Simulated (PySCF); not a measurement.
# Substituent effects on chemical shifts

Parent skeleton `[CH3:1][S:2][SiH2:3][SiH2:4][SiH3:5]`; one hydrogen on atom 1 is replaced by X. Hydrogens on one atom are averaged.

[PySCF 2.14.0 with density-fitted response routines: GFN2-xTB geometry; GIAO PBE0/pcSseg-1 shieldings; single conformer; no relativistic terms; equivalent nuclei averaged; gas phase]

δ = σ(ref) − σ, references computed at the same level: $^{13}$C (σ = 186.93 ppm), $^{29}$Si (σ = 349.16 ppm), $^{1}$H (σ = 31.72 ppm) vs TMS; $^{33}$S (σ = 503.73 ppm) vs CS2.

Parent (X = H): C1 15.6, S2 -215.2, Si3 -46.4, Si4 -137.5, Si5 -116.4, H(C1) 2.03, H(Si3) 4.78, H(Si4) 3.38, H(Si5) 3.56 ppm. Effects are Δδ = δ(X) − δ(H), positive for deshielding.

Four derivatives gave (Δδ, ppm):
```tsv
compound	C1	S2	Si3	Si4	Si5	H(C1)	H(Si3)	H(Si4)	H(Si5)
1	+31.1	+58.4	-10.0	+5.3	-0.6	+1.57	+0.16	+0.04	+0.05
2	+25.7	+7.2	-5.5	+2.6	-5.1	+1.21	-0.19	-0.01	-0.11
3	+30.6	+33.6	-4.8	+5.4	-0.4	+0.27	-0.01	+0.06	+0.04
4	-0.2	+79.8	-5.9	+7.0	-0.4	+1.02	+0.19	+0.26	-0.01
```

Task: Their substituents are CH=NH, CN, SCH3, iPr. Which is which?

Result: 1: X = SCH3 (CSCS[SiH2][SiH2][SiH3]); 2: X = CH=NH ([H]/N=C\CS[SiH2][SiH2][SiH3]); 3: X = iPr (CC(C)CS[SiH2][SiH2][SiH3]); 4: X = CN (N#CCS[SiH2][SiH2][SiH3]).

Time and hardware: 5 timed runs behind this (PBE0/pcSseg-1 NMR shielding; inputs of 15 to 24 atoms) took 35 s to 1.7 min of wall time each (median 66 s), on one thread of Arm Neoverse N1. The hosts were shared with other jobs.
